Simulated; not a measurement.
Isolated molecules relaxed with PBE0-D4/def2-TZVP; ΔE leaves out vibrations. CCSD(T)/CBS is the MP2 limit (def2-TZVPP, def2-QZVPP) plus CCSD(T) − MP2 in def2-TZVPP, frozen cores. DFT in def2-TZVPP. For Se outer-core shells are correlated without core-valence functions, which leaves a few kJ/mol of doubt a bond. Scalar relativity is left out up to krypton. Each species was taken in one conformer, which may not be the lowest.

Reaction (formal exchange of groups at a B–C bond): `CB(F)[SeH]` + `F[C@H]1O[C@@H]1Cl` → `FB(Cl)[SeH]` + `C[C@@H]1O[C@H]1F`

`CB(F)[SeH]`:

```xyz
8

C    -0.188    0.750   -0.522
B     0.470   -0.608   -0.135
F     1.318   -1.184   -0.982
Se    0.178   -1.602    1.517
H    -0.754    0.625   -1.452
H    -0.854    1.163    0.235
H     0.595    1.485   -0.738
H    -0.765   -0.628    2.075
```

`F[C@H]1O[C@@H]1Cl`:

```xyz
7

F    -0.274   -1.464   -1.119
C    -0.040   -0.201   -0.724
O    -1.100    0.425   -0.083
C     0.034    0.105    0.690
Cl    0.995    1.435    1.281
H     0.489    0.369   -1.482
H    -0.104   -0.668    1.437
```

`FB(Cl)[SeH]`:

```xyz
5

F     1.537    1.031   -0.250
B     0.393    0.443    0.035
Cl   -0.730    1.264    1.094
Se    0.059   -1.295   -0.752
H    -1.259   -1.443   -0.128
```

`C[C@@H]1O[C@H]1F`:

Cartesian coordinates in Å:
```
C 0.303 -0.995 0.762
C -0.343 -0.191 -0.318
O 0.523 0.321 -1.357
C -0.092 1.224 -0.521
F -1.044 1.994 -1.097
H 1.211 -0.510 1.122
H -0.385 -1.119 1.602
H 0.568 -1.988 0.393
H -1.288 -0.561 -0.710
H 0.547 1.825 0.122
```

Problem. Is it downhill or uphill in electronic energy at CCSD(T)/CBS, and by how much? (Best estimate.)

Solution. The calculation gave: Downhill: ΔE = -105.0 kJ/mol.

Problem. What do these levels give: LDA (SPW92), PBE-D4, revPBE-D4, B97M-V, CAM-B3LYP-D4, PBE-QIDH, revPBE, BLYP, r2SCAN0, LC-ωPBE, CCSD/def2-SVP, MP2/def2-QZVPP? (An estimate is asked.)

Solution. Computed: LDA (SPW92) -98.8, PBE-D4 -97.2, revPBE-D4 -97.2, B97M-V -104.5, CAM-B3LYP-D4 -102.8, PBE-QIDH -106.5, revPBE -96.0, BLYP -96.7, r2SCAN0 -104.8, LC-ωPBE -102.7, CCSD/def2-SVP -120.8, MP2/def2-QZVPP -108.6 kJ/mol.

Problem. What do rigid-rotor, harmonic-oscillator terms from PBE0-D4/def2-TZVP frequencies (298.15 K, 1 bar) make of the CCSD(T)/CBS value? (Estimate.)

Solution. Computed: ΔZPE = +4.8 kJ/mol, ΔH = -101.1 kJ/mol, ΔS = -11 J/(mol·K), ΔG = -97.7 kJ/mol.

Largest T1 diagnostic among the species: 0.012.

From BLYP to BHLYP (50 % exact exchange), in def2-TZVPP and without D4, ΔE moves by −9.0 kJ/mol. Leaving LDA and LC-ωPBE aside and taking each functional with its dispersion term where it has one, the values spread over 9.3 kJ/mol, from PBE-QIDH to revPBE-D4. At CCSD(T), def2-SVP lies −15.2 kJ/mol from the extrapolated value and def2-TZVPP −0.2 kJ/mol.

Wall-clock times of runs on species here (5 to 10 atoms): revPBE-D4/def2-TZVPP single point (4 runs), 1.4 to 1.6 s each; PBE-D4/def2-TZVPP single point (4 runs), 1.7 to 1.9 s each; B3LYP-D4/def2-TZVPP single point (4 runs), 2.7 to 3.3 s each; B97M-V/def2-TZVPP single point (4 runs), 5.5 to 7 s each; PBE0-D4/def2-TZVP relaxation (4 runs), 17 to 23 s each; PBE0-D4/def2-TZVP vibrational analysis (4 runs), 62 to 98 s each. They ran on 2 to 4 threads of various AMD EPYC, Arm Neoverse and Intel Xeon processors (where recorded). Some hosts were shared, so the times are rough. The program was a development build.
